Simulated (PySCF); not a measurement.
Species: PtCp(SMe)(PH3), C₆H₁₁PPtS (singlet state).
Geometry (PBE0-D3(BJ)/def2-SVP, Å), atoms numbered from 1 in this order:
```
atom  x, y, z in Å
Pt1   -0.2319   -0.4206   -0.0455
C2     1.0237    0.4360    1.7849
C3     1.1009   -1.0121    1.7777
C4    -0.1842   -1.5264    2.0388
C5    -1.0823   -0.4086    2.0708
C6    -0.3078    0.8049    2.0233
H7     1.8668    1.1098    1.6406
H8     2.0116   -1.5918    1.6363
H9    -0.4611   -2.5759    2.1162
H10   -2.1533   -0.4652    2.2640
H11   -0.7010    1.8180    2.0829
S12    1.1699   -0.5001   -1.9176
C13    1.4800    1.2559   -2.2641
H14    0.5501    1.8037   -2.4832
H15    2.1290    1.3046   -3.1521
H16    1.9906    1.7505   -1.4254
P17   -1.7352   -0.4390   -1.6432
H18   -3.1137   -0.3557   -1.2913
H19   -1.7921   -1.5670   -2.4976
H20   -1.6975    0.5930   -2.6159
```

Definitions: NICS(0) = −σiso at the ring centroid; NICS(1) = −σiso and NICS(1)zz = −σzz at ±1 Å along the ring normal z. Level: GIAO B3LYP/pcSseg-1 (def2-TZVP on Pt) (PySCF, non-relativistic apart from core potentials, gas phase) on the PBE0-D3(BJ)/def2-SVP geometry, one conformer. Atoms past krypton carry core potentials. Spin–orbit coupling is left out although an atom past zinc is present.

Ring bond lengths (Å): C2–C3 1.450, C3–C4 1.409, C4–C5 1.434, C5–C6 1.440, C6–C2 1.402.

Question: What do the NICS probes read (ppm)?

Answer: 
```
          ring                   type  NICS(0)  NICS(1), two faces  NICS(1)zz, two faces  rms pucker (Å)  centre to ring atoms, mean (Å)
C2–C3–C4–C5–C6  5-membered carbocycle    -16.2        -40.1 / -8.9         -55.0 / -27.2            0.03                            1.21
```

Question: What do they say, and how far can they be read as aromaticity?

Answer: 
- C2–C3–C4–C5–C6: mean NICS(1)zz -41.1 ppm, shielded. C2, C3, C4, C5, C6 have four or more neighbours, and the NICS criterion for π rings isn't applied. The two faces differ by 27.8 ppm, so no symmetry operation interchanges them. NICS(0) lies 8 ppm above the mean NICS(1).

Question: At the second NICS(1) probe listed for ring C2–C3–C4–C5–C6, 1 Å off the ring, what do the in-plane components average?

Answer: The isotropic value is a third of the trace: (3 × -8.9 − (-27.2))/2 = 0.2 ppm.

Question: How do the values depend on the level or the medium?

Answer: 
```csv
level,"NICS(0), C2–C3–C4–C5–C6","mean NICS(1)zz, C2–C3–C4–C5–C6"
"B3LYP/pcSseg-1 (def2-TZVP on Pt), gas",-16.2,-41.1
"PBE0/pcSseg-1 (def2-TZVP on Pt), gas",-16.6,-42.2
```

The geometry is the same throughout.

Wall times with 20 atoms in the input: B3LYP/pcSseg-1 Pt:def2-TZVP NMR shielding, 75 s; PBE0/pcSseg-1 Pt:def2-TZVP NMR shielding, 1.7 min. They ran on one thread of Arm Neoverse V1. The times give a sense of scale, and aren't a controlled comparison. The hosts were shared, so the times are rough.
